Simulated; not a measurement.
All-electron atom: V+ in [Ne] 3s1 3p6 3d4 4d1 (not the ground configuration).

All-electron calculation, scalar-relativistic Kohn-Sham, LDA (Slater exchange, Perdew-Zunger correlation), spin-polarised, spherical densities, finite nucleus; open shells are filled with parallel spins first; Fermi nuclear charge, rms radius 3.6002 fm. Program: a radial shooting solver on a logarithmic mesh with Libxc functionals.

Energy parts (eV):
| part | energy |
|---|---|
| total | -25694.743 |
| kinetic | 25919.627 |
| electron-nucleus | -60962.561 |
| Hartree | 10516.096 |
| exchange-correlation | -1167.905 |

Orbitals (lengths in bohr, moments of r in powers of bohr; r(max) is where P^2 peaks):
\begin{tabular}{lrrrrr}
orbital & occ. & eigenvalue (eV) & r(max) & <r^2> & <1/r> \\ \hline
1s up & 1 & -5367.212 & 0.04358 & 0.005957 & 22.80 \\
1s down & 1 & -5366.663 & 0.04358 & 0.005957 & 22.80 \\
2s up & 1 & -615.0296 & 0.2561 & 0.1130 & 4.785 \\
2s down & 1 & -612.9653 & 0.2559 & 0.1125 & 4.794 \\
2p up & 3 & -516.8685 & 0.2079 & 0.09290 & 4.697 \\
2p down & 3 & -515.1535 & 0.2077 & 0.09240 & 4.705 \\
3s up & 1 & -84.3636 & 0.8180 & 1.030 & 1.495 \\
3s down & 0 & -79.0287 & 0.8197 & 1.047 & 1.483 \\
3p up & 3 & -58.3457 & 0.8408 & 1.191 & 1.367 \\
3p down & 3 & -53.2218 & 0.8442 & 1.226 & 1.350 \\
3d up & 4 & -18.8708 & 0.8670 & 2.056 & 1.038 \\
3d down & 0 & -14.4474 & 0.8896 & 2.430 & 0.9864 \\
4d up & 1 & -4.3300 & 4.980 & 35.76 & 0.2304 \\
4d down & 0 & -3.3312 & 5.629 & 46.90 & 0.2041 \\
\end{tabular}

The highest occupied level is 4d up at -4.330 eV. The configuration is held as typed, so some empty levels lie below it. The density falls to 0.001 e/bohr^3 at r = 4.06 bohr. Summed over all electrons, <r^2> = 53.06 bohr^2, which gives a Langevin (diamagnetic) susceptibility term of -42 x 10^-6 cm^3/mol. Spin moment in Bohr magnetons: 6. The electron density at the nucleus is 9826 e/bohr^3 (large components only).

The calculation behind this took 0.13 s on one thread (processor not recorded).
